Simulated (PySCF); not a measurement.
Isomers of C7H14N2, mass 126.116 u with the commonest isotopes. Level of theory: PBE0/pcSseg-1 in PySCF (dipole) on a GFN2-xTB geometry, gas phase. One conformer each, none proved a minimum here; rigid rotors.

**Question.** Order these by radius of gyration √(Σ m r²/M), largest first.
A. `[CH3:1][CH2:2][C@@H:3]([CH3:4])[N:5]1[CH2:6][CH2:7][CH:8]=[N:9]1` with C1–C2–C3–C4 174°, C2–C3–N5–C6 156°
B. `[CH3:1][NH:2][N:3]=[C:4]1[CH2:5][CH2:6][CH2:7][CH2:8][CH2:9]1` with C1–N2–N3–C4 158°, N3–C4–C5–C6 120°, C4–C5–C6–C7 56°, C5–C6–C7–C8 -58°, C6–C7–C8–C9 58°
C. `[CH2:1]=[CH:2][N:3]([NH:4][CH2:5][CH3:6])[CH:7]1[CH2:8][CH2:9]1` with C1–C2–N3–N4 -164°, C2–N3–N4–C5 67°, N3–N4–C5–C6 -179°, C2–N3–C7–C8 158°

**Answer.** B (2.295 Å), C (2.247 Å), A (2.096 Å).

**Question.** Order these by rotational constant B, smallest first.
A. `[CH3:1][CH2:2][C@@H:3]1[CH:4]=[N:5][N:6]([CH2:7][CH3:8])[CH2:9]1` with C1–C2–C3–C4 -70°, N5–N6–C7–C8 -150°, C2–C3–C4–N5 -113°, C4–N5–N6–C7 -152°, N5–N6–C9–C3 13°, C2–C3–C9–N6 108°
B. `[CH3:1][CH2:2][C@@H:3]([CH3:4])[N:5]1[CH2:6][CH2:7][CH:8]=[N:9]1` with C1–C2–C3–C4 174°, C2–C3–N5–C6 156°
C. `[CH2:1]=[N:2]/[N:3]=[C:4](/[CH3:5])[C:6]([CH3:7])([CH3:8])[CH3:9]` with C1–N2–N3–C4 -108°
D. `[CH3:1][NH:2][N:3]=[C:4]1[CH2:5][CH2:6][CH2:7][CH2:8][CH2:9]1` with C1–N2–N3–C4 158°, N3–C4–C5–C6 120°, C4–C5–C6–C7 56°, C5–C6–C7–C8 -58°, C6–C7–C8–C9 58°
E. `[CH2:1]=[CH:2][CH2:3][N:4]([NH:5][CH3:6])[CH:7]1[CH2:8][CH2:9]1` with C1–C2–C3–N4 131°, C2–C3–N4–N5 -72°, C3–N4–N5–C6 89°, C3–N4–C7–C8 -89°

**Answer.** A (868.2 MHz), D (911.9 MHz), E (1050 MHz), B (1168 MHz), C (1289 MHz).

**Question.** Order these by rotational constant C, smallest first.
A. `[CH3:1][NH:2][N:3]=[C:4]1[CH2:5][CH2:6][CH2:7][CH2:8][CH2:9]1` with C1–N2–N3–C4 158°, N3–C4–C5–C6 120°, C4–C5–C6–C7 56°, C5–C6–C7–C8 -58°, C6–C7–C8–C9 58°
B. `[CH3:1][CH2:2][C@@H:3]([CH3:4])[N:5]1[CH2:6][CH2:7][CH:8]=[N:9]1` with C1–C2–C3–C4 174°, C2–C3–N5–C6 156°
C. `[CH2:1]=[CH:2][N:3]([NH:4][CH2:5][CH3:6])[CH:7]1[CH2:8][CH2:9]1` with C1–C2–N3–N4 -164°, C2–N3–N4–C5 67°, N3–N4–C5–C6 -179°, C2–N3–C7–C8 158°

**Answer.** A (793.3 MHz), C (827.3 MHz), B (1040 MHz).

```json
{"SMILES": "CNN=C1CCCCC1", "point group": "C1", "Ia (u·Å²)": "137.33", "Ib (u·Å²)": "554.19", "Ic (u·Å²)": "637.10", "κ": "-0.92", "μa (D)": "0.14", "μb (D)": "1.58", "μc (D)": "0.75"}
{"SMILES": "CC[C@@H](C)N1CCC=N1", "point group": "C1", "Ia (u·Å²)": "190.29", "Ib (u·Å²)": "432.50", "Ic (u·Å²)": "485.82", "κ": "-0.84", "μa (D)": "1.06", "μb (D)": "0.76", "μc (D)": "1.54"}
{"SMILES": "CC[C@@H]1C=NN(CC)C1", "point group": "C1", "Ia (u·Å²)": "122.48", "Ib (u·Å²)": "582.08", "Ic (u·Å²)": "648.58", "κ": "-0.95", "μa (D)": "0.56", "μb (D)": "1.68", "μc (D)": "1.08"}
{"SMILES": "C=CN(NCC)C1CC1", "point group": "C1", "Ia (u·Å²)": "229.19", "Ib (u·Å²)": "433.33", "Ic (u·Å²)": "610.86", "κ": "-0.51", "μa (D)": "1.37", "μb (D)": "0.10", "μc (D)": "0.12"}
{"SMILES": "C=CCN(NC)C1CC1", "point group": "C1", "Ia (u·Å²)": "188.06", "Ib (u·Å²)": "481.13", "Ic (u·Å²)": "606.53", "κ": "-0.77", "μa (D)": "0.81", "μb (D)": "0.41", "μc (D)": "0.60"}
{"SMILES": "C=N/N=C(/C)C(C)(C)C", "point group": "C1", "Ia (u·Å²)": "220.44", "Ib (u·Å²)": "392.09", "Ic (u·Å²)": "486.42", "κ": "-0.60", "μa (D)": "1.34", "μb (D)": "0.78", "μc (D)": "1.06"}
```

Time and hardware: 6 timed runs behind this (PBE0/pcSseg-1 NMR shielding; inputs of 23 atoms) took 41 s to 3.1 min of wall time each (median 56 s), on one thread of Arm Neoverse V1 (where recorded). Some hosts were shared with other jobs, which can slow a run.
